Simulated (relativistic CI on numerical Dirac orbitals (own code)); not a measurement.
**Sensitivity of the levels of Pu LXXIX to α**

Calculated at this level of theory: Dirac-Coulomb-Breit CI, KLI orbitals optimised for each configuration, derivatives by finite differences, unscaled Slater integrals, QED left out (own radial code, finite nucleus).

Configuration list (outside the closed core [Ne]): 3s²3p⁴, 3s²3p³3d, 3s3p⁵, 3s²3p²3d², 3p⁶, 3s3p⁴3d, 3p⁴3d², 3s3p³3d². Levels of other configurations are missing.

With x = (α/α₀)² − 1 an excitation energy changes as ω = ω₀ + qx; K = 2q/ω₀ is the relative enhancement. Terms are leading LS components, so labels can repeat.

Lowest level 3s²3p⁴ ³P2.

```tsv
Level	ω₀ (cm⁻¹)	q (cm⁻¹)
3s²3p⁴ ¹S0	220908	20610
3s²3p³3d ³D°2	2619548	242200
3s²3p³3d ³F°3	2720085	239100
3s²3p³3d ³P°0	2721399	263900
3s²3p³3d ³D°1	2722357	255600
3s²3p³3d ³F°4	4608976	2.257e+06
3s²3p³3d ³D°2	4709893	2.295e+06
3s²3p³3d ³D°3	4905374	2.292e+06
3s²3p³3d ³D°1	5036539	2.312e+06
3s²3p²3d² ³F2	5334323	507100
3s²3p²3d² ³P0	5626125	544700
3s²3p²3d² ³F3	7389665	2.55e+06
3s²3p²3d² ³P2	7512880	2.551e+06
3s²3p²3d² ¹G4	7556954	2.527e+06
3s²3p²3d² ³P1	7578726	2.575e+06
3s²3p⁴ ³P1	9208814	1.322e+07
3s²3p⁴ ¹D2	9305685	1.32e+07
3s²3p²3d² ³F4	9539933	4.585e+06
3s²3p²3d² ³P2	9652716	4.606e+06
3s²3p²3d² ³P0	9941285	4.621e+06
3s3p⁵ ³P°2	11486722	1.395e+07
3s²3p³3d ⁵D°1	11618534	1.36e+07
3s²3p³3d ³F°2	11708946	1.344e+07
```

At this charge energies of transitions that change n are usually good to better than 1 %, and those within a shell (Δn = 0) to a few per cent.

Q: Which transition from the lowest level has the largest |K|?

A: 3s²3p⁴ ³P1 at 9208814 cm⁻¹, K = 2.87.
